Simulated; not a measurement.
Spin polarisation of the 5f2 shell in the protactinium ion Pa3+. Start: [Rn] 5f(up 1, down 1); electrons of 5f are moved from spin down to spin up, other shells keep equal spins. All-electron calculation, scalar-relativistic Kohn-Sham, PBEsol, spin-polarised, spherical densities, finite nucleus; Fermi nuclear charge, rms radius of each element as measured or else 0.836 A^(1/3) + 0.57 fm. Program: a radial shooting solver on a logarithmic mesh with Libxc functionals.

\begin{tabular}{lrrrrr}
moment (Bohr magnetons) & E - E(0) (eV) & e(5f up) (eV) & e(5f down) (eV) & 6p down minus up (eV) & 6s down minus up (eV) \\ \hline
0 & 0.000 & -24.311 & -24.311 & 0.000 & 0.000 \\
0.5 & -0.034 & -24.443 & -24.172 & 0.235 & 0.286 \\
1 & -0.136 & -24.568 & -24.025 & 0.471 & 0.573 \\
1.5 & -0.305 & -24.686 & -23.871 & 0.708 & 0.860 \\
2 & -0.543 & -24.796 & -23.709 & 0.945 & 1.148 \\
\end{tabular}

At moment 2 the spin-polarisation energy is -0.543 eV and the 5f exchange splitting 1.087 eV, that is 0.543 eV per Bohr magneton; E = -I m^2/4 would give I = 0.543 eV.

Run times: 5 timed runs behind this took 0.32 to 0.33 s of wall time each (median 0.32 s), on one thread (processor not recorded).
